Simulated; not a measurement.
Results of a calculation; reference values are marked as such.
Polarisability of neutral polonium, [Hg] 6p4, at imaginary frequency. Code: a radial shooting solver on a logarithmic mesh with Libxc functionals. Model: scalar-relativistic Kohn-Sham, LDA (Slater exchange, VWN5 correlation), spin-polarised, spherical densities, finite nucleus; open shells are filled with parallel spins first (spin-orbit coupling, left out, can overturn this in heavy ions); Fermi nuclear charge, rms radius 5.5628 fm. Response by self-consistent Sternheimer equations with the Hartree and adiabatic LDA kernel, the relativistic mass of each level held fixed and spin-orbit coupling left out.

w (hartree)  alpha1(iw) (bohr^3)
0.00266                    48.32
0.0143                     48.20
0.0360                     47.54
0.0697                     45.58
0.118                      41.47
0.186                      35.01
0.280                      27.14
0.413                      19.35
0.605                      12.83
0.892                      8.022
1.35                       4.772
2.12                       2.651
3.59                       1.277
6.94                      0.4679
17.5                      0.1087

Static values: alpha1 = 48.32 bohr^3 (7.161 angstrom^3; uncoupled 75.86). Recommended static value: 44 bohr^3 (Schwerdtfeger and Nagle, 2023 table).

Cost: the calculation behind this took 1.8 s of wall time on one thread (processor not recorded).
